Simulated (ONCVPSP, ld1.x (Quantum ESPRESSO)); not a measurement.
## Pseudopotentials across the periodic table

Generated with ld1.x 7.5 (TM, RRKJ, ultrasoft, PAW), atompaw 4.2 or ONCVPSP 4.0.1. The cutoff is in Ry: for ld1.x and atompaw files where the sum of valence levels is converged to 10 mRy in a Bessel basis, for ONCV files where the hardest occupied wave has 1 mHa per electron of residual kinetic energy. The error is the largest all-electron minus pseudo excitation energy over each file’s own test configurations (ionisations up to +4, promotions, holes and added fractions of an electron), all of which were solved. The labels leave out finer settings (local radius, basis sizes, second energies), which also bear on the numbers. Spin-polarised tests are not counted. The rows are a selection from randomly drawn settings: files with unsolved tests, undetermined cutoffs or missed reference levels are left out.

A true bound ghost makes a file unfit for plane-wave use even where its test errors are small: the radial tests pick states by their node count and pass the ghost by.

| element | potential | cutoff (Ry) | largest error (meV) | bound ghosts |
| --- | --- | --- | --- | --- |
| Be | TM semilocal, PBEsol, scalar-relativistic, rc 2.25/4.20/3.55 (spd), local s, core correction no, reference 2s2 2p0 | 8 | -186 | none |
| B | ultrasoft, PBE, scalar-relativistic, rc 1.15/2.30/2.25 (spd), local d, core correction no, reference 2s2 2p1 | 21 | +256 | none |
| Si | ONCV, LDA (Perdew-Wang 92), non-relativistic, rc 1.40/2.68 (sp), local s, core correction yes, reference 3s2 3p1.5, qcut 5/4, projectors 0/2 | 168 | +2.9 | none |
| Fe | ONCV, LDA (Perdew-Zunger), scalar-relativistic, rc 1.15/1.75/1.65 (spd), local smoothed, core correction yes, reference 3s2 3p6 3d6 4s1 4p1, qcut 9.8/6.7/8.4, projectors 2/3/3 | 83 | +39 | d |
| Ge | ONCV, PBE, fully relativistic, rc 1.10/1.00/1.00/1.20 (spdf), local smoothed, core correction yes, reference 3s2 3p6 3d10 4s2 4p2, qcut 11.8/12.4/15.7/8.7, projectors 3/2/2/2 | 213 | +4.4 | none |
| W | ONCV, LDA (Perdew-Wang 92), scalar-relativistic, rc 2.00/1.70/2.60 (spd), local smoothed, core correction yes, reference 5s2 5p6 5d4 6s1 6p1, qcut 5.2/7.9/6.5, projectors 2/3/2 | 41 | -8.4 | d |
| Pu | ONCV, PBEsol, scalar-relativistic, rc 2.00/3.35/2.55/1.20 (spdf), local smoothed, core correction no, reference 5f6 6s2 6p6 7s1.75 7p0.25, qcut 5.6/4.7/4.5/10.6, projectors 2/2/2/3 | 110 | -14 | s, p, f |
| No | ONCV, LDA (Perdew-Wang 92), scalar-relativistic, rc 1.80/2.10/1.65/0.95 (spdf), local smoothed, core correction yes, reference 5f14 6s2 6p6 7s2, qcut 6.3/7.3/6.1/12.6, projectors 3/2/1/3 | 430 | +26 | s, p, d, f |

Q: Fill in the row for Cu: ONCV, PBE, scalar-relativistic, rc 1.85/1.95/1.05 (spd), local smoothed, core correction yes, reference 3d9 4s2, qcut 3.1/3.8/16.2, projectors 3/3/2.

A: cutoff 189 Ry, largest error -185 meV, bound ghosts: s, p.

Timing: 9 timed runs behind this took 1.6 to 9.3 s of wall time each (median 4.6 s), on one thread (processor not recorded).
